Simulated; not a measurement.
Reaction (formal exchange of groups at the Si–C bond): `CC[Si](N)(N)F` + `NCF` → `N[Si](N)(F)CF` + `CCN`

Isolated molecules relaxed with PBE0-D4/def2-TZVP; ΔE leaves out vibrations. CCSD(T)/CBS adds triple-zeta CCSD(T) − MP2 to the extrapolated MP2 energy (def2 sets, frozen cores). DFT in def2-TZVPP. Each species was taken in one conformer, which may not be the lowest.

`CC[Si](N)(N)F`:

```xyz
15

C    -1.695    0.791    0.255
C    -0.296    0.851    0.864
Si    0.931   -0.310    0.081
N     0.544   -1.968    0.011
N     1.198    0.195   -1.520
F     2.225   -0.266    1.035
H    -2.384    1.479    0.751
H    -1.680    1.046   -0.808
H    -2.118   -0.214    0.340
H    -0.336    0.614    1.933
H     0.103    1.871    0.807
H    -0.154   -2.323   -0.618
H     0.705   -2.579    0.793
H     1.196    1.168   -1.774
H     1.760   -0.355   -2.149
```

`NCF`:

Z-matrix (Å, degrees):
```
C
F 1 1.406
N 1 1.402 2 113.7
H 1 1.092 2 106.1 3 121.3
H 1 1.092 2 106.1 3 -121.3
H 3 1.010 1 112.8 2 62.5
H 3 1.010 1 112.8 2 -62.5
```

`N[Si](N)(F)CF`:

Z-matrix (Å, degrees):
```
Si
N 1 1.692
F 1 1.604 2 116.0
N 1 1.695 2 110.2 3 -117.4
C 1 1.885 2 105.5 3 117.1
H 2 1.007 1 119.6 3 -85.4
H 2 1.006 1 122.1 3 65.4
H 4 1.004 1 123.3 2 -43.8
H 4 1.005 1 122.6 2 147.1
F 5 1.399 1 110.4 2 -42.2
H 5 1.095 1 111.9 2 -162.5
H 5 1.095 1 111.0 2 77.1
```

`CCN`:

Z-matrix (Å, degrees):
```
C
C 1 1.521
H 1 1.094 2 110.9
H 1 1.094 2 111.5 3 120.1
H 1 1.094 2 110.9 3 -119.7
N 2 1.454 1 115.8 3 59.8
H 2 1.095 1 109.6 3 -178.0
H 2 1.095 1 109.6 3 -62.3
H 6 1.013 2 110.3 1 -58.7
H 6 1.013 2 110.3 1 58.7
```

```
             level  ΔE (kcal/mol)  difference from CCSD(T)/CBS
         r2SCAN-D4           14.1                          0.8
           PBE0-D4           14.1                          0.8
           ωB97X-V           13.5                          0.2
            B2PLYP           13.3                          0.0
               PBE           13.4                          0.1
     HF/def2-TZVPP           12.6                         -0.7
    MP2/def2-TZVPP           14.6                          1.3
SCS-MP2/def2-TZVPP           13.6                          0.3
     MP2/CBS(def2)           14.2                          0.9
    CCSD/CBS(def2)           13.0                         -0.3
       CCSD(T)/CBS           13.3                            0
```

Largest T1 diagnostic among the species: 0.011.

The D4 term adds +0.7 kcal/mol with B3LYP and +0.5 kcal/mol with PBE0; it sums over pairs of atoms, weighted by their polarisabilities, and B3LYP, whose exchange is more repulsive, gets the larger term. In def2-TZVPP, CCSD(T) changes the Hartree–Fock value by +1.1 kcal/mol (the triples alone add +0.3 kcal/mol) and MP2 changes it by +2.0 kcal/mol.

B3LYP here is the variant with VWN-RPA as its local correlation; programs differ in this.

CCSD(T)/CBS has its own doubt, a few kJ/mol and more with outer-core shells, so smaller differences from it don't rank the levels.

Wall times of runs on species here (7 to 15 atoms): PBE0-D4/def2-TZVPP single point (4 runs), 1.1 to 14 s each on 2 to 4 threads, plus one NVIDIA H100 GPU for one of the runs; r2SCAN-D4/def2-TZVPP single point (4 runs), 1.9 to 17 s each on 2 to 4 threads, plus one NVIDIA H100 GPU for one of the runs; wB97X-V/def2-TZVPP single point (4 runs), 3.1 to 29 s each on 2 to 4 threads, plus one NVIDIA H100 GPU for one of the runs; CCSD(T)/def2-TZVPP single point (4 runs), 13 s to 8.4 min each on 2 to 4 threads, plus one NVIDIA H100 GPU for one of the runs; PBE0-D4/def2-TZVP relaxation (4 runs), 7.5 s to 2.9 min each on 2 to 4 threads, plus one NVIDIA H100 GPU for one of the runs; PBE0-D4/def2-TZVP vibrational analysis (3 runs), 32 s to 5.9 min each on 2 to 4 threads. They ran on various AMD EPYC, Arm Neoverse and Intel Xeon processors (where recorded). Some hosts and some GPUs were shared, so the times are rough. The program was a development build.
